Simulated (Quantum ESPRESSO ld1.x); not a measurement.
Cf75+, 23 electrons, occupied as [Ar] 3d5. All-electron calculation, Dirac Kohn-Sham, PBE, spin-unpolarised, spherical densities, point nucleus; open shells are shared between the two j in proportion to 2j + 1. Program: ld1.x of Quantum ESPRESSO 7.5. Some entries of the table are withheld. Estimate them.

| orbital | occ. | eigenvalue (eV) | <r> (bohr) |
|---|---|---|---|
| 1s1/2 | 2 | -141516.949 | 0.01236 |
| 2s1/2 | 2 | -31826.586 | 0.05082 |
| 2p1/2 | 2 | (1) | 0.04078 |
| 2p3/2 | 4 | (2) | 0.05171 |
| 3s1/2 | 2 | -12031.638 | 0.1285 |
| 3p1/2 | 2 | -11690.061 | (3) |
| 3p3/2 | 4 | -10321.515 | (4) |
| 3d3/2 | 2 | -9861.594 | 0.1169 |
| 3d5/2 | 3 | -9582.796 | 0.1220 |
| 4s1/2 | 0 | -6180.065 | 0.2483 |
| 4p1/2 | 0 | (5) | 0.2417 |
| 4p3/2 | 0 | (6) | 0.2654 |

Answer. 
(1) 2p1/2 eigenvalue (eV): -30984.582
(2) 2p3/2 eigenvalue (eV): -25656.667
(3) 3p1/2 <r> (bohr): 0.1198
(4) 3p3/2 <r> (bohr): 0.1372
(5) 4p1/2 eigenvalue (eV): -6030.937
(6) 4p3/2 eigenvalue (eV): -5515.919

Timing: the calculation behind this took 1.3 s of wall time on one thread (processor not recorded).
